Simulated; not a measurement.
The numbers below are computed, except where a source is named.
Correlation energies from several functionals, in hartree. Species: Ar6+ [Ne] 3s2; Re+ [Xe] 4f14 5d5 6s1; Ga8+ [Ar] 3d5; Cn [Rn] 5f14 6d10 7s2. Level of theory: non-relativistic Kohn-Sham, PBE, spin-polarised, spherical densities, point nucleus (a radial shooting solver on a logarithmic mesh with Libxc functionals). Every spin shell is full or empty, so the densities are truly spherical. Functionals are evaluated on that one density, not self-consistently.

functional      Ar6+      Re+     Ga8+       Cn
PW92         -1.0820  -7.6098  -2.2030  -12.205
PZ           -1.0806  -7.6090  -2.1903  -12.223
PBE         -0.45891  -4.4457  -1.0910  -7.4206
LYP         -0.53727  -3.9433  -1.1101  -6.2578
P86         -0.54068  -4.9944  -1.2566  -8.2945
PW91        -0.51790  -4.7758  -1.2034  -7.9250
AM05        -0.97584  -7.1665  -2.0285  -11.581
TPSS        -0.46375  -4.4381  -1.0959  -7.4158
SCAN        -0.46770  -4.4949  -1.0764  -7.4755
B95         -0.58505  -5.5020  -1.3566  -9.2860

Cost: 4 timed runs behind this needed 0.1 to 0.34 s of wall time each, on one thread (processor not recorded).
